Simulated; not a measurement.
Reactions of CH₇AlBNSi, SMILES `B[SiH2][CH]1[NH][AlH]1`.

Calculated with an electronic-structure code (gas phase, PBE0-D4/def2-TZVP geometries, no zero-point term in ΔE). CBS: MP2 limit from def2 TZ/QZ plus the TZ coupled-cluster correction, frozen cores. This one scheme is used for every species. Double bonds are as drawn, so ΔE can hold a change between cis and trans. Functionals use def2-TZVPP. For Br, Ge outer-core shells are correlated without core-valence functions, which leaves a few kJ/mol of doubt a bond. Scalar relativity is left out up to krypton. One conformer a species, not always the lowest. Close contacts that the SMILES don't draw, and that count in the energies: N···B 1.76 Å in `B/C=[N]\[AlH][SiH3]`.

| reaction | r2SCAN-D4 (eV) | MP2/CBS(def2) (eV) |
| --- | --- | --- |
| `B[SiH2][CH]1[NH][AlH]1` + NH₃ → `B[SiH2]N` + `[CH2]1[NH][AlH]1` | -0.35 | -0.36 |
| `B[SiH2][CH]1[NH][AlH]1` + `N=C(F)S` → `B/N=C(/F)S` + `[SiH3][CH]1[NH][AlH]1` | -1.50 | -1.52 |
| `B[SiH2][CH]1[NH][AlH]1` → `B/C=[N]\[AlH][SiH3]` | -1.61 | -1.48 |
| `B[SiH2][CH]1[NH][AlH]1` + `C[Si](O)(O)O` → `BO[Si](C)(O)O` + `[SiH3][CH]1[NH][AlH]1` | -1.66 | -1.73 |
| `B[SiH2][CH]1[NH][AlH]1` + HBr → `B[SiH2]Br` + `[CH2]1[NH][AlH]1` | -0.91 | -0.97 |
| `B[SiH2][CH]1[NH][AlH]1` + `CC(N)=O` → `BNC(C)=O` + `[SiH3][CH]1[NH][AlH]1` | -1.44 | -1.55 |
| `B[SiH2][CH]1[NH][AlH]1` + `COCF` → `B[SiH2]COC` + `F[CH]1[NH][AlH]1` | 0.25 | 0.31 |
| `B[SiH2][CH]1[NH][AlH]1` + `[CH3][GeH3]` → `B[SiH2][CH2][GeH3]` + `[CH2]1[NH][AlH]1` | 0.08 | 0.04 |
| `B[SiH2][CH]1[NH][AlH]1` → `C[N]1B[SiH2][AlH]1` | -3.11 | -3.06 |
| `B[SiH2][CH]1[NH][AlH]1` + `O[SiH2]F` → `B[SiH2]O[SiH2]F` + `[CH2]1[NH][AlH]1` | -0.97 | -0.99 |

Task: Give the CCSD(T)/CBS values in the same order. (An estimate is asked.)

Result: Computed: -0.37, -1.43, -1.53, -1.68, -0.94, -1.51, 0.27, 0.03, -3.08, -1.01 eV.

Largest T1 diagnostic: 0.016, for `B/C=[N]\[AlH][SiH3]`.

Wall times of runs on species here (2 to 14 atoms): PBE0-D4/def2-TZVPP single point (22 runs), 0.46 to 6 s each on 2 to 4 threads, plus one NVIDIA H100 GPU for one of the runs; PBE0-D4/def2-TZVP vibrational analysis (15 runs), 3.5 s to 3 min each on 2 to 4 threads. They ran on various AMD EPYC, Arm Neoverse and Intel Xeon processors (where recorded). Some hosts and some GPUs were shared with other jobs. The program was a development build.
